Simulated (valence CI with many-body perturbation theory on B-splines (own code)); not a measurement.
Which ion has this spectrum?

A relativistic CI+MBPT calculation for an atom or ion with 65 electrons gives these levels (cm⁻¹):

```
  J  Parity        E     g
3/2     odd        0  1.35
3/2    even  1126900  0.79
3/2     odd  1173700  1.46
5/2     odd  1205521  1.20
1/2     odd  1247863  0.66
5/2    even  1381547  1.20
5/2    even  1912335  1.47
1/2    even  2003491  2.05
3/2    even  2011077  1.19
```

The energies are calculated, and their last digits are not significant.

Which is it?
A. Fm35+
B. Md36+
C. Lr38+
D. No37+

C. Lr38+, ground level (5s^2 5p1/2^2 5p3/2) J=3/2.

Time and hardware: the run behind this needed 2.3 min on one thread of Arm Neoverse V2. The host was shared, so the time is rough.
